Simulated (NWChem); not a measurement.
Molecule: C6H14N, doublet; SMILES CC(C)[N]C(C)C

```xyz
21

C      1.2305    -1.8092     0.4444
C     -0.1582    -1.2000     0.2130
C     -1.0782    -2.1700    -0.5171
N      0.0000     0.0000    -0.5639
C      0.1582     1.2000     0.2130
C      1.0782     2.1700    -0.5171
C     -1.2305     1.8092     0.4444
H      1.7073    -2.0433    -0.5198
H      1.8865    -1.1163     0.9929
H      1.1486    -2.7376     1.0301
H     -0.5908    -0.9754     1.2133
H     -2.0726    -1.7250    -0.6696
H     -1.2012    -3.1045     0.0521
H     -0.6637    -2.4124    -1.5077
H      0.5908     0.9754     1.2133
H      1.2012     3.1045     0.0521
H      0.6637     2.4124    -1.5077
H      2.0726     1.7250    -0.6696
H     -1.8865     1.1163     0.9929
H     -1.7073     2.0433    -0.5198
H     -1.1486     2.7376     1.0301
```
Atoms are numbered in this order, from 1.

Computed with NWChem. Pople sets run with spherical d functions. Spin-unrestricted. In the optimisation the excess spin sits in b (C2, its own frame). The geometry was optimised at PBE0/def2-SVP, spin-unrestricted. Not confirmed as a minimum by frequencies. No stability test was run on the SCF state. Level: M06-2X/6-31G* with SMD (1 M gas to 1 M solution), gas-phase geometry. Reactions with the solvent are ignored.

Question: Among these, which solvent gives the highest value of “cavity-dispersion-structure term (kcal/mol)”?
(A) acetone
(B) ethanol
(C) 1-octanol
(D) water

Answer: D, water. Values: ethanol -1.8; 1-octanol -1.5; acetone -1.2; water 0.7
